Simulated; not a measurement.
Question: Species: Rn41+. Configuration: [Kr] 4d9 (the NIST ground configuration). Calculated with a radial shooting solver on a logarithmic mesh with Libxc functionals: scalar-relativistic Kohn-Sham, PBE, spin-unpolarised, spherical densities, point nucleus. Some entries of the table are withheld. Estimate them.

orbital,occ.,eigenvalue (hartree),<r^2> (bohr^2)
1s,2,-3691.236,(1)
2s,2,-726.1646,0.004747
2p,6,-625.4964,0.004120
3s,2,-227.1789,0.03005
3p,6,-198.6270,0.03139
3d,10,(2),0.02591
4s,2,-97.33078,0.1254
4p,6,-87.13232,0.1382
4d,9,-76.58890,0.1404
5s,0,-53.30251,(3)
5p,0,(4),(5)

Answer: 
(1) 1s <r^2> (bohr^2): 0.0003147
(2) 3d eigenvalue (hartree): -171.7248
(3) 5s <r^2> (bohr^2): 0.3885
(4) 5p eigenvalue (hartree): -48.90013
(5) 5p <r^2> (bohr^2): 0.4305

Cost: the run behind this took 0.13 s on one thread (processor not recorded).
